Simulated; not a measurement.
Question: Cf25+, 73 electrons, occupied as [Xe] 4f14 5d5. All-electron calculation, Dirac Kohn-Sham, BLYP, spin-unpolarised, spherical densities, finite nucleus; open shells fill j = l - 1/2 first; Fermi nuclear charge, rms radius 5.84 fm (estimated from 0.836 A^(1/3) + 0.57 fm). Program: a radial shooting solver on a logarithmic mesh with Libxc functionals. Some entries of the table are withheld. Estimate them.

orbital  occ.  eigenvalue (hartree)  <r^2> (bohr^2)  r(max) (bohr)
1s1/2       2             -4989.060       0.0002181       0.007213
2s1/2       2             -973.9546        0.003177        0.04398
2p1/2       2             -943.3818        0.002151        0.03075
2p3/2       4             -749.8135        0.003308        0.04049
3s1/2       2             -268.0175         0.02058         0.1246
3p1/2       2             -253.7728         0.01833            (1)
3p3/2       4             -208.3773         0.02436            (2)
3d3/2       4             -185.8406             (3)         0.1024
3d5/2       6             -176.9782             (4)         0.1074
4s1/2       2             -87.34902         0.09362         0.2758
4p1/2       2             -80.74024         0.09240         0.2709
4p3/2       4             -68.41376          0.1179         0.3071
4d3/2       4             -57.92626          0.1148         0.2936
4d5/2       6             -55.69870          0.1225         0.3036
4f5/2       6             -41.91615          0.1103         0.2535
4f7/2       8             -41.29702          0.1138         0.2578
5s1/2       2             -36.23649          0.3609         0.5549
5p1/2       2             -33.43329          0.3785            (5)
5p3/2       4             -29.87608          0.4635            (6)
5d3/2       4                   (7)          0.5146         0.6541
5d5/2       1                   (8)          0.5405         0.6719

Answer: 
(1) 3p1/2 r(max) (bohr): 0.1147
(2) 3p3/2 r(max) (bohr): 0.1339
(3) 3d3/2 <r^2> (bohr^2): 0.01812
(4) 3d5/2 <r^2> (bohr^2): 0.01970
(5) 5p1/2 r(max) (bohr): 0.5645
(6) 5p3/2 r(max) (bohr): 0.6289
(7) 5d3/2 eigenvalue (hartree): -25.56846
(8) 5d5/2 eigenvalue (hartree): -24.95501

Timing: the calculation behind this took 0.14 s of wall time on one thread (processor not recorded).
